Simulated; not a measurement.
Total energies of CH₅NOZn (`C[O][Zn][NH2]`).

```csv
atom,x (Å),y (Å),z (Å)
C1,0.520,0.072,-1.871
O2,0.122,-0.817,-0.867
Zn3,-0.274,-0.396,0.804
N4,-0.725,-0.223,2.548
H5,-0.241,0.834,-2.093
H6,0.692,-0.493,-2.794
H7,1.455,0.598,-1.631
H8,-1.556,0.320,2.739
H9,0.006,0.105,3.164
```

Total charge 0; spin multiplicity 1. For Zn the d shell is correlated and the shells below it are frozen. Scalar relativity is left out up to krypton. The geometry is a stationary point of PBE0-D4/def2-TZVP. It is one conformer, not always the lowest. Basis def2-TZVPP, the Gaussian-basis code of the program.

RPA on PBE orbitals: Hartree–Fock energy of these orbitals -1947.89282 Eh, correlation -1.65011 Eh (frozen core).

| functional | kind | energy without D4 (Eh) | D4 term (kJ/mol) |
| --- | --- | --- | --- |
| LDA (SPW92) | LDA | -1946.30605 | – |
| PBE | GGA | -1950.10056 | -11.9 |
| revPBE | GGA | -1950.39578 | -39.1 |
| BLYP | GGA | -1950.60575 | -26.5 |
| PBE0 | global hybrid, 25 % exact exchange | -1950.12388 | -10.0 |
| r2SCANh | meta-GGA hybrid, 10 % | -1950.43579 | -3.1 |
| HSE06 (plane-wave form) | screened hybrid | -1950.11362 | -9.3 |
| BHLYP | global hybrid, 50 % | -1950.42741 | -14.3 |
| CAM-B3LYP | range-separated hybrid | -1950.61302 | -10.1 |
| LC-ωPBE | long-range corrected hybrid | -1950.24108 | – |
| ωB97X-V | range-separated hybrid GGA with VV10 | -1950.34399 | – |
| ωB97M-V | range-separated hybrid meta-GGA with VV10 | -1950.40106 | – |
| B2PLYP | double hybrid | -1950.16133 | – |
| PBE-QIDH | double hybrid | -1949.85567 | – |

Q: Give the same for r2SCAN, B97M-V, B3LYP, r2SCAN0. (An estimate is asked.)

A: the program gave:
```
functional                   kind  energy without D4 (Eh)  D4 term (kJ/mol)
    r2SCAN               meta-GGA             -1950.46237              -3.0
    B97M-V     meta-GGA with VV10             -1950.17754                 –
     B3LYP    global hybrid, 20 %             -1950.62628             -19.1
   r2SCAN0  meta-GGA hybrid, 25 %             -1950.39797              -3.5
```

B3LYP takes the VWN-RPA correlation (the form of Gaussian; ORCA's B3LYP/G). HSE06 is the plane-wave form, built on full-range PBE exchange. The double hybrids freeze the cores in their second-order part.

LC-ωPBE has ω = 0.4 bohr⁻¹.

Wall-clock times of runs on this molecule (9 atoms): LC-wPBE/def2-TZVPP single point, 0.8 s; PBE0-D4/def2-TZVPP single point, 0.9 s; wB97X-V/def2-TZVPP single point, 2.1 s; wB97M-V/def2-TZVPP single point, 3.1 s; PBE0-D4/def2-TZVP relaxation, 14 s; PBE0-D4/def2-TZVP vibrational analysis, 45 s. They ran on 4 threads of AMD EPYC 9R45. The hosts were shared, and the program was a development build.
